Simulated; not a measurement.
## Nudged elastic band run: CH$_{8}$AlAs

Input file:

```yaml
crystal:
  periodic: [false, false, false]
  atoms:
    - { symbol: Al, position_ang: [-0.683671, -0.687287, -0.322977] }
    - { symbol: C, position_ang: [0.976716, -1.471972, 0.411292] }
    - { symbol: H, position_ang: [-0.931812, -0.661715, -1.911313] }
    - { symbol: H, position_ang: [-1.917597, -0.381988, 0.658211] }
    - { symbol: H, position_ang: [0.562429, 1.122598, -0.346766] }
    - { symbol: As, position_ang: [-0.00899, 2.573152, -0.3203] }
    - { symbol: H, position_ang: [1.859023, -1.346878, -0.249177] }
    - { symbol: H, position_ang: [1.232294, -1.078498, 1.41684] }
    - { symbol: H, position_ang: [0.818611, -2.567792, 0.531098] }
    - { symbol: H, position_ang: [-0.573413, 2.372989, 1.09738] }
    - { symbol: H, position_ang: [-1.333588, 2.127492, -0.96439] }
basis:
  gaussian: { orbitals: def2-SVP }
hamiltonian:
  xc: pbe
  dispersion: d4
neb:
  order_check: false
  images: 5
  f_tol: 0.03
  max_iterations: 60
  final_atoms:
    - { symbol: Al, position_ang: [-1.07552294, 0.04756882, -0.28078273] }
    - { symbol: C, position_ang: [1.36173468, -1.31056305, 0.36058971] }
    - { symbol: H, position_ang: [-1.0019827, -0.69031583, -1.70002938] }
    - { symbol: H, position_ang: [-1.79043932, -0.65126487, 0.97220157] }
    - { symbol: H, position_ang: [1.20969994, -0.21349894, 0.24506623] }
    - { symbol: As, position_ang: [-0.33671059, 2.39137213, -0.09773235] }
    - { symbol: H, position_ang: [1.9864243, -1.66132765, -0.47973561] }
    - { symbol: H, position_ang: [1.87195821, -1.46979015, 1.32787399] }
    - { symbol: H, position_ang: [0.41171417, -1.88144497, 0.36901336] }
    - { symbol: H, position_ang: [-1.60086145, 2.7290381, 0.71810126] }
    - { symbol: H, position_ang: [-1.0360123, 2.71032741, -1.43466806] }
  initial_path:
    images:
      - { positions_ang: [[-0.683671, -0.687287, -0.322977], [0.976716, -1.471972, 0.411292], [-0.931812, -0.661715, -1.911313], [-1.917597, -0.381988, 0.658211], [0.562429, 1.122598, -0.346766], [-0.00899, 2.573152, -0.3203], [1.859023, -1.346878, -0.249177], [1.232294, -1.078498, 1.41684], [0.818611, -2.567792, 0.531098], [-0.573413, 2.372989, 1.09738], [-1.333588, 2.127492, -0.96439]] }
      - { positions_ang: [[-0.74700452, -0.58596148, -0.4234451], [1.01500097, -1.29248468, 0.41430578], [-0.87770539, -0.83833437, -1.92105814], [-1.99885686, -0.48777231, 0.50250534], [0.57452716, 0.8519067, -0.22380777], [0.02823564, 2.45379178, -0.29528271], [1.75422043, -1.38624294, -0.305086], [1.43925066, -0.95965377, 1.33309214], [0.65760309, -2.24068044, 0.64720837], [-0.50965211, 2.22418323, 1.12036584], [-1.33561707, 2.26134928, -0.84889977]] }
      - { positions_ang: [[-0.81033804, -0.48463595, -0.52391319], [1.05328593, -1.11299736, 0.41731956], [-0.82359879, -1.01495373, -1.93080328], [-2.08011671, -0.59355662, 0.34679969], [0.58662533, 0.58121539, -0.10084954], [0.06546127, 2.33443156, -0.27026542], [1.64941786, -1.42560787, -0.36099499], [1.64620733, -0.84080955, 1.24934429], [0.49659518, -1.91356888, 0.76331874], [-0.44589121, 2.07537745, 1.14335168], [-1.33764614, 2.39520656, -0.73340954]] }
      - { positions_ang: [[-0.87367156, -0.38331043, -0.62438129], [1.0915709, -0.93351005, 0.42033333], [-0.76949218, -1.1915731, -1.94054842], [-2.16137657, -0.69934093, 0.19109403], [0.59872349, 0.31052409, 0.0221087], [0.10268691, 2.21507134, -0.24524813], [1.54461529, -1.46497281, -0.41690399], [1.85316399, -0.72196532, 1.16559643], [0.33558726, -1.58645732, 0.87942911], [-0.38213032, 1.92657168, 1.16633753], [-1.33967521, 2.52906384, -0.6179193]] }
      - { positions_ang: [[-0.94095535, -0.23968402, -0.50984844], [1.18162549, -1.05919438, 0.40041879], [-0.84698902, -1.02448734, -1.86037541], [-2.03773082, -0.68331557, 0.45146321], [0.80238231, 0.13584974, 0.09642787], [-0.04377892, 2.27383827, -0.1960762], [1.69188496, -1.53042442, -0.43784786], [1.85942873, -0.97124027, 1.21968895], [0.3609629, -1.68478653, 0.70929053], [-0.78837403, 2.19406049, 1.01692544], [-1.23845424, 2.58948503, -0.89016889]] }
      - { positions_ang: [[-1.00823914, -0.0960576, -0.39531558], [1.27168009, -1.18487872, 0.38050425], [-0.92448586, -0.85740159, -1.7802024], [-1.91408507, -0.66729022, 0.71183239], [1.00604112, -0.0388246, 0.17074705], [-0.19024476, 2.3326052, -0.14690427], [1.83915463, -1.59587604, -0.45879173], [1.86569347, -1.22051521, 1.27378147], [0.38633853, -1.78311575, 0.53915194], [-1.19461774, 2.4615493, 0.86751335], [-1.13723327, 2.64990622, -1.16241847]] }
      - { positions_ang: [[-1.07552294, 0.04756882, -0.28078273], [1.36173468, -1.31056305, 0.36058971], [-1.0019827, -0.69031583, -1.70002938], [-1.79043932, -0.65126487, 0.97220157], [1.20969994, -0.21349894, 0.24506623], [-0.33671059, 2.39137213, -0.09773235], [1.9864243, -1.66132765, -0.47973561], [1.87195821, -1.46979015, 1.32787399], [0.41171417, -1.88144497, 0.36901336], [-1.60086145, 2.7290381, 0.71810126], [-1.0360123, 2.71032741, -1.43466806]] }
```

Launched with:

```bash
$ dft run input.yaml --threads 2 --pin off --max-ram 3072MiB --backend cpu --events-out ev --progress --plain --runs-dir out
```

Output, in part (warnings, iteration lines, the closing report on the highest movable image, with atoms numbered from 0):

```
NEB end point (image 0): max|allowed force component| = 1.748e-2 eV/Å (the criterion of neb.relax_end_points is 1.000e-2)
NEB end point (image 6): max|allowed force component| = 2.904e-2 eV/Å (the criterion of neb.relax_end_points is 1.000e-2)
NEB iter   1: max|band force component| = 2.946e0 eV/Å  barrier→ = 1.4123 eV  barrier← = 2.0298 eV  Δτ_max = 0.2000 Å  (183 SCF iters)
NEB iter   2: max|band force component| = 1.670e0 eV/Å  barrier→ = 0.7739 eV  barrier← = 1.3914 eV  Δτ_max = 0.2000 Å  (138 SCF iters)
NEB iter   3: max|band force component| = 1.887e0 eV/Å  barrier→ = 0.6774 eV  barrier← = 1.2948 eV  Δτ_max = 0.0998 Å  (136 SCF iters)
NEB iter   4: max|band force component| = 6.733e-1 eV/Å  barrier→ = 0.5431 eV  barrier← = 1.1606 eV  CI = image 2  Δτ_max = 0.2000 Å  (133 SCF iters)
NEB iter   5: max|band force component| = 3.749e-1 eV/Å  barrier→ = 0.7795 eV  barrier← = 1.3970 eV  CI = image 2  Δτ_max = 0.1433 Å  (137 SCF iters)
NEB iter   6: max|band force component| = 8.219e-1 eV/Å  barrier→ = 0.7427 eV  barrier← = 1.3602 eV  CI = image 2  Δτ_max = 0.0720 Å  (133 SCF iters)
NEB iter   7: max|band force component| = 1.626e-1 eV/Å  barrier→ = 0.7477 eV  barrier← = 1.3651 eV  CI = image 2  Δτ_max = 0.0478 Å  (132 SCF iters)
NEB iter   8: max|band force component| = 5.273e-2 eV/Å  barrier→ = 0.7414 eV  barrier← = 1.3589 eV  CI = image 2  Δτ_max = 0.1437 Å  (127 SCF iters)
NEB iter   9: max|band force component| = 1.535e-1 eV/Å  barrier→ = 0.7374 eV  barrier← = 1.3549 eV  CI = image 2  Δτ_max = 0.0723 Å  (130 SCF iters)
NEB iter  10: max|band force component| = 1.536e-1 eV/Å  barrier→ = 0.7311 eV  barrier← = 1.3486 eV  CI = image 2  Δτ_max = 0.0360 Å  (131 SCF iters)
NEB iter  11: max|band force component| = 1.006e-1 eV/Å  barrier→ = 0.7291 eV  barrier← = 1.3466 eV  CI = image 2  Δτ_max = 0.0361 Å  (135 SCF iters)
NEB iter  12: max|band force component| = 4.572e-2 eV/Å  barrier→ = 0.7267 eV  barrier← = 1.3441 eV  CI = image 2  Δτ_max = 0.0717 Å  (133 SCF iters)
NEB iter  13: max|band force component| = 5.655e-2 eV/Å  barrier→ = 0.7235 eV  barrier← = 1.3410 eV  CI = image 2  Δτ_max = 0.0361 Å  (135 SCF iters)
NEB iter  14: max|band force component| = 3.954e-2 eV/Å  barrier→ = 0.7221 eV  barrier← = 1.3395 eV  CI = image 2  Δτ_max = 0.0361 Å  (136 SCF iters)
NEB iter  15: max|band force component| = 4.697e-2 eV/Å  barrier→ = 0.7209 eV  barrier← = 1.3384 eV  CI = image 2  Δτ_max = 0.0180 Å  (134 SCF iters)
NEB iter  16: max|band force component| = 3.303e-2 eV/Å  barrier→ = 0.7204 eV  barrier← = 1.3378 eV  CI = image 2  Δτ_max = 0.0180 Å  (139 SCF iters)
NEB iter  17: max|band force component| = 2.247e-2 eV/Å  barrier→ = 0.7199 eV  barrier← = 1.3374 eV  CI = image 2  Δτ_max = 0.0180 Å  (139 SCF iters)
NEB iter  18: max|band force component| = 3.609e-2 eV/Å  barrier→ = 0.7196 eV  barrier← = 1.3371 eV  CI = image 2  Δτ_max = 0.0180 Å  (29 SCF iters)
NEB iter  19: max|band force component| = 4.409e-2 eV/Å  barrier→ = 0.7192 eV  barrier← = 1.3367 eV  CI = image 2  Δτ_max = 0.0360 Å  (139 SCF iters)
NEB iter  20: max|band force component| = 2.903e-2 eV/Å  barrier→ = 0.7189 eV  barrier← = 1.3364 eV  CI = image 2  Δτ_max = 0.0170 Å  (135 SCF iters)
NEB iter  21: max|band force component| = 4.551e-2 eV/Å  barrier→ = 0.7187 eV  barrier← = 1.3362 eV  CI = image 2  Δτ_max = 0.0298 Å  (30 SCF iters)
NEB iter  22: max|band force component| = 3.213e-2 eV/Å  barrier→ = 0.7186 eV  barrier← = 1.3361 eV  CI = image 2  Δτ_max = 0.0224 Å  (136 SCF iters)
NEB iter  23: max|band force component| = 2.570e-2 eV/Å  barrier→ = 0.7185 eV  barrier← = 1.3360 eV  CI = image 2  Δτ_max = 0.0000 Å  (270 SCF iters)
Total energy: -68578.98649698 eV, -2520.2312692574 hartree
Atom 0 at    -0.873982    -0.379769    -0.333776 Å, force    -0.000951    -0.001779     0.001982 eV/Å
Atom 1 at     1.002130    -1.117914     0.347484 Å, force    -0.001808     0.001058    -0.000372 eV/Å
Atom 2 at    -1.024381    -0.729951    -1.880658 Å, force    -0.000907     0.000497     0.000056 eV/Å
Atom 3 at    -1.961441    -0.509240     0.821292 Å, force     0.000053     0.000469     0.000678 eV/Å
Atom 4 at     0.642818     0.343570     0.058648 Å, force     0.001835    -0.000512    -0.000298 eV/Å
Atom 5 at     0.168904     2.159024    -0.247568 Å, force     0.000150    -0.001127     0.000632 eV/Å
Atom 6 at     1.882008    -1.087728    -0.324524 Å, force     0.001359    -0.000131     0.000863 eV/Å
Atom 7 at     1.317919    -0.915327     1.389663 Å, force    -0.000378     0.000271    -0.000154 eV/Å
Atom 8 at     0.619955    -2.165728     0.325076 Å, force     0.000883     0.000385    -0.001926 eV/Å
Atom 9 at    -0.705342     2.289170     1.012128 Å, force    -0.001622     0.000151    -0.001758 eV/Å
Atom 10 at    -1.068586     2.113993    -1.167866 Å, force     0.001385     0.000719     0.000298 eV/Å
Dipole moment:     0.192165    -0.127805     0.122275 e Å
```

The run converged. The band force fell under the threshold earlier too, but the program's further tests of the path sent the band on. A vibrational analysis at the climbing image gives one clearly imaginary mode, 1038i cm⁻¹: a first-order saddle point. The orbitals stay closed-shell, which can raise the energy where a bond breaks towards radicals; this wasn't checked here.

Final band (atoms are numbered from 1 in the order of the input):

```
image  path coordinate (Å)  energy (eV)  Al1–C2 (Å)  H5–As6 (Å)  Al1–As6 (Å)
    0                 0.00         0.00        1.98        1.56         3.33
    1                 0.76         0.08        1.99        1.57         3.13
    2                 1.53         0.72        2.13        1.90         2.75
    3                 2.20        -0.18        2.46        2.35         2.51
    4                 2.87        -0.56        2.72        2.69         2.47
    5                 3.55        -0.61        2.84        2.99         2.47
    6                 4.22        -0.62        2.86        3.05         2.46
```

Run time: 2.1 min on 2 threads of Intel(R) Xeon(R) Platinum 8488C (Sapphire Rapids), on a shared host, peak memory 0.16 GiB.
